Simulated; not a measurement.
One change: `O[SiH2]C[SiH2]F` becomes `O[SiH2]C[SiH2]Cl`.

PBE0-D4/def2-TZVP geometries, multiplicity 1. Each molecule was computed in one conformer, which needn't be the lowest.

```tsv
property	`O[SiH2]C[SiH2]F`
HOMO energy (PBE/def2-TZVPP) / eV	-7.06
HOMO–LUMO gap (PBE/def2-TZVPP) / eV	6.17
LUMO energy (B3LYP/def2-TZVPP) / eV	-0.26
HOMO–LUMO gap (PBE0/def2-TZVPP) / eV	8.47
HOMO–LUMO gap (ωB97M-V/def2-TZVPP) / eV	12.36
size of the dipole moment (PBE/def2-TZVPP) / D	2.18
```

Problem. What does the change do to each property? (Best estimate.)

Solution. The calculation gave: 
| property | `O[SiH2]C[SiH2]Cl` | shift |
| --- | --- | --- |
| HOMO energy (PBE/def2-TZVPP) / eV | -7.06 | 0.00 |
| HOMO–LUMO gap (PBE/def2-TZVPP) / eV | 6.06 | -0.11 |
| LUMO energy (B3LYP/def2-TZVPP) / eV | -0.38 | -0.12 |
| HOMO–LUMO gap (PBE0/def2-TZVPP) / eV | 8.29 | -0.18 |
| HOMO–LUMO gap (ωB97M-V/def2-TZVPP) / eV | 12.13 | -0.23 |
| size of the dipole moment (PBE/def2-TZVPP) / D | 2.10 | -0.08 |

With PBE0 the HOMO rises by 0.08 eV and the LUMO falls by 0.11 eV, so the gap narrows by about 0.19 eV. PBE moves the HOMO by 0.00 eV and ωB97M-V by 0.12 eV. Dipoles are sizes alone; their direction can turn.

Positive LUMOs are unbound, so they and the gaps depend on the basis.

B3LYP here is the variant with VWN-RPA as its local correlation; programs differ in this.

Wall-clock times of runs on species here (12 atoms): PBE0-D4/def2-TZVPP single point (2 runs), 3.5 to 5.5 s each; wB97M-V/def2-TZVPP single point (2 runs), 13 to 17 s each; PBE0-D4/def2-TZVP relaxation (2 runs), 56 to 67 s each. They ran on 4 threads of Arm Neoverse V1 or Arm Neoverse V2. The hosts were shared, and the program was a development build.
